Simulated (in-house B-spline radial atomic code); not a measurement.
Response and correlation along the 78-electron series, closed shell [Xe] 4f14 5d10; the second-order energy is extrapolated in partial waves. Computed with an all-electron radial atomic-structure program (B-spline basis): relativistic RPA and second-order many-body perturbation theory on Dirac-Hartree-Fock.

For ions that NIST doesn't list, the configuration is carried over from the isoelectronic series.

```
  ion    Z  dipole polarisability (bohr³)  quadrupole polarisability (bohr⁵)  ratio of RPA to uncoupled dipole  second order correlation energy (Eh)  C6 of two such ions (Eh bohr⁶)
No24+  102                        0.24539                            0.10857                           0.81251                               -5.7832                         0.38897
Lr25+  103                              ?                                  ?                                 ?                                     ?                               ?
Rf26+  104                        0.21053                           0.084186                           0.81248                               -5.8187                         0.30785
Db27+  105                        0.19563                           0.074535                           0.81252                                -5.837                         0.27517
Sg28+  106                              ?                                  ?                                 ?                                     ?                               ?
Bh29+  107                        0.16991                           0.058998                           0.81272                               -5.8748                         0.22173
Hs30+  108                        0.15877                           0.052729                           0.81286                               -5.8943                         0.19983
Mt31+  109                         0.1486                           0.047255                           0.81302                               -5.9142                         0.18053
Ds32+  110                         0.1393                           0.042462                           0.81321                               -5.9345                         0.16349
Rg33+  111                        0.13078                           0.038254                            0.8134                               -5.9554                         0.14838
Cn34+  112                        0.12296                           0.034545                           0.81361                                -5.977                         0.13497
Fl36+  114                              ?                                  ?                                 ?                                     ?                               ?
Mc37+  115                        0.10298                           0.025786                           0.81429                               -6.0456                          0.1028
Lv38+  116                       0.097312                           0.023489                           0.81452                               -6.0701                        0.094232
Ts39+  117                       0.092057                           0.021441                           0.81475                               -6.0954                        0.086535
Og40+  118                       0.087183                           0.019608                           0.81498                               -6.1218                        0.079604
```

Q: Fill in the row of Lr25+.

A: dipole polarisability (bohr³): 0.22703; quadrupole polarisability (bohr⁵): 0.095423; ratio of RPA to uncoupled dipole: 0.81247; second order correlation energy (Eh): -5.8007; C6 of two such ions (Eh bohr⁶): 0.34548.

Q: Fill in the row of Sg28+.

A: dipole polarisability (bohr³): 0.18215; quadrupole polarisability (bohr⁵): 0.06621; ratio of RPA to uncoupled dipole: 0.81261; second order correlation energy (Eh): -5.8557; C6 of two such ions (Eh bohr⁶): 0.24667.

Q: Fill in the row of Fl36+.

A: dipole polarisability (bohr³): 0.10911; quadrupole polarisability (bohr⁵): 0.028364; ratio of RPA to uncoupled dipole: 0.81406; second order correlation energy (Eh): -6.022; C6 of two such ions (Eh bohr⁶): 0.11234.

Q: How fast does the dipole polarisability fall along the series?

A: From 0.2454 to 0.08718 bohr³; a fit of its logarithm against log Z from Z = 102 to 118 has slope -7.08.

Time and hardware: 15 timed runs behind this took 14 to 38 s of wall time each (median 26 s), on one thread (processor not recorded).
